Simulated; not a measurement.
Reaction (redistribution): `C[B]([GeH3])[AlH][F]` + `FC[SiH3]` → `[F][AlH][CH2][SiH3]` + `C[B](F)[GeH3]`

Isolated molecules relaxed with PBE0-D4/def2-TZVP; ΔE leaves out vibrations. CCSD(T)/CBS is the MP2 limit (def2-TZVPP, def2-QZVPP) plus CCSD(T) − MP2 in def2-TZVPP, frozen cores. DFT in def2-TZVPP. For Ge outer-core shells are correlated without core-valence functions, which leaves a few kJ/mol of doubt a bond. Scalar relativity is left out up to krypton. Each species was taken in one conformer, which may not be the lowest.

| level | ΔE (eV) |
| --- | --- |
| BLYP-D4 | -3.00 |
| MP2/def2-QZVPP | -3.31 |

What does CCSD(T)/CBS give? (An estimate is asked.)

Computed: -3.14 eV. The listed levels differ from it by 0.14, -0.17 eV.

Largest T1 diagnostic among the species: 0.013.

From PBE to PBE0 (25 % exact exchange), in def2-TZVPP and without D4, ΔE moves by −0.08 eV. Leaving LDA and LC-ωPBE aside and taking each functional with its dispersion term where it has one, the values, not all of them listed here, spread over 0.25 eV, from r2SCAN0-D4 to revPBE-D4. LDA lies −0.12 eV from PBE without D4.

CCSD(T)/CBS has its own doubt, a few kJ/mol and more with outer-core shells, so smaller differences from it don't rank the levels.

Wall-clock times of runs on species here (8 to 12 atoms): BLYP-D4/def2-TZVPP single point (4 runs), 0.9 to 3.3 s each; PBE0-D4/def2-TZVP vibrational analysis (4 runs), 53 s to 4.2 min each. They ran on 2 to 4 threads of various AMD EPYC and Arm Neoverse processors. The hosts were shared, so the times are rough. The program was a development build.
